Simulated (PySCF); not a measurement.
Working out the excitation energy of Ge²⁺

Ge²⁺ [Ar] 3d10 4s2 (1S) → Ge²⁺ [Ar] 3d10 4s1 5s1 (3S). All numbers are calculated (PySCF 2.14, scalar relativity by spin-free X2C-1e, in aug-cc-pVDZ-DK (6s5p3d, 36 functions)). Frozen: [Ar] 3d10. Energies in hartree (1 hartree = 27.21139 eV):

```json
{"part": "UHF", "Ge²⁺ (lower)": "-2096.127484", "Ge²⁺ (upper)": "-2095.454461"}
{"part": "CCSD correlation", "Ge²⁺ (lower)": "-0.038043", "Ge²⁺ (upper)": "-0.007199"}
{"part": "(T)", "Ge²⁺ (lower)": "0.000000", "Ge²⁺ (upper)": "0.000000"}
```

Task: What does Hartree-Fock give?

Result: (-2095.454461) − (-2096.127484) = 0.673023 hartree = 18.314 eV.

Task: What do CCSD and CCSD(T) give?

Result: The CCSD correlation energies differ by 0.030844 hartree = 0.839 eV and the triples by 0.000000 hartree = 0.000 eV, so CCSD gives 19.153 eV and CCSD(T) 19.153 eV.

A double-zeta basis recovers only part of the correlation energy.
